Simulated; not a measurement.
`CO[SiH](O)O[SiH3]` + `O[CH2][ZnH]` → `[SiH3]O[CH2][ZnH]` + `CO[SiH](O)O`  (ligand exchange at the Si–O bond)

Computed with an electronic-structure code on PBE0-D4/def2-TZVP structures; ΔE is electronic, products minus reactants. CCSD(T)/CBS adds triple-zeta CCSD(T) − MP2 to the extrapolated MP2 energy (def2 sets, frozen cores). Functionals use def2-TZVPP. B3LYP here is the variant with VWN-RPA as its local correlation; programs differ in this. Scalar relativity is left out up to krypton. Each species was taken in one conformer, which may not be the lowest.

```
       level  ΔE (kJ/mol)
    B3LYP-D4          9.7
     ωB97M-V          6.1
      r2SCAN          7.9
HF/CBS(def2)         11.9
```

Q: What does CCSD(T)/CBS give? (Best estimate.)

A: Computed: +7.3 kJ/mol. The listed levels differ from it by 2.4, -1.2, 0.6, 4.6 kJ/mol.

Largest T1 diagnostic among the species: 0.014.

In def2-TZVPP, CCSD(T) changes the Hartree–Fock value by −5.0 kJ/mol (the triples alone add −1.0 kJ/mol) and MP2 by −6.8 kJ/mol.

Wall times of runs on species here: PBE0-D4/def2-TZVP vibrational analysis (3 runs), 85 s to 2.6 min each. They ran on 2 to 4 threads of Arm Neoverse V1 (where recorded). Some shared hosts; development build.
